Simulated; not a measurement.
Input:

Input:
```yaml
crystal:
  periodic: [false, false, false]
  atoms:
    - {symbol: C, position_ang: [-1.21975165, -0.09660467, 0.10658521]}
    - {symbol: Si, position_ang: [0.60074938, 0.08457571, -0.13028404]}
    - {symbol: H, position_ang: [-1.94892057, 0.22509842, -0.62754448]}
    - {symbol: H, position_ang: [-1.64689214, -0.53887639, 1.00270837]}
    - {symbol: H, position_ang: [1.29292919, -1.23491553, -0.11355452]}
    - {symbol: H, position_ang: [1.21090211, 0.94426164, 0.92285586]}
basis:
  gaussian:
    orbitals: def2-TZVPD
hamiltonian:
  xc: {name: r2SCAN}
magnetization: {spin_polarized: true, initial_magnetization: 2}
output: {forces: true}
```

**Question.** What final total energy does it print?

**Answer.** -329.85930 Eh (r2SCAN/def2-TZVPD), for the triplet of silene, H₂CSiH₂, at a twisted geometry (unrestricted, ⟨S²⟩ = 2.009); the molecule's ground state is the planar singlet. The basis has 116 functions.
